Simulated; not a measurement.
All-electron atom: Md33+ in [Xe] 4f14 (the NIST ground configuration). Calculated with a radial shooting solver on a logarithmic mesh with Libxc functionals: Dirac Kohn-Sham, PBE, spin-unpolarised, spherical densities, finite nucleus; Fermi nuclear charge, rms radius 5.89 fm (estimated from 0.836 A^(1/3) + 0.57 fm).

Spin-orbit splittings of the eigenvalues, e(l+1/2) - e(l-1/2), with zeta = 2 splitting/(2l+1) and mean radii in bohr:

[
 {"shell": "2p", "occ.": "6", "splitting (eV)": "6159", "zeta (eV)": "4106", "<r> j=l-1/2": "0.03876", "<r> j=l+1/2": "0.05030"},
 {"shell": "3p", "occ.": "6", "splitting (eV)": "1458", "zeta (eV)": "971.8", "<r> j=l-1/2": "0.1187", "<r> j=l+1/2": "0.1392"},
 {"shell": "3d", "occ.": "10", "splitting (eV)": "278.4", "zeta (eV)": "111.3", "<r> j=l-1/2": "0.1193", "<r> j=l+1/2": "0.1252"},
 {"shell": "4p", "occ.": "6", "splitting (eV)": "404.6", "zeta (eV)": "269.7", "<r> j=l-1/2": "0.2692", "<r> j=l+1/2": "0.3070"},
 {"shell": "4d", "occ.": "10", "splitting (eV)": "72.35", "zeta (eV)": "28.94", "<r> j=l-1/2": "0.2992", "<r> j=l+1/2": "0.3098"},
 {"shell": "4f", "occ.": "14", "splitting (eV)": "20.71", "zeta (eV)": "5.916", "<r> j=l-1/2": "0.2893", "<r> j=l+1/2": "0.2942"},
 {"shell": "5p", "occ.": "6", "splitting (eV)": "128.5", "zeta (eV)": "85.64", "<r> j=l-1/2": "0.5330", "<r> j=l+1/2": "0.5903"}
]

The run behind this needed 0.12 s of wall time on one thread (processor not recorded).
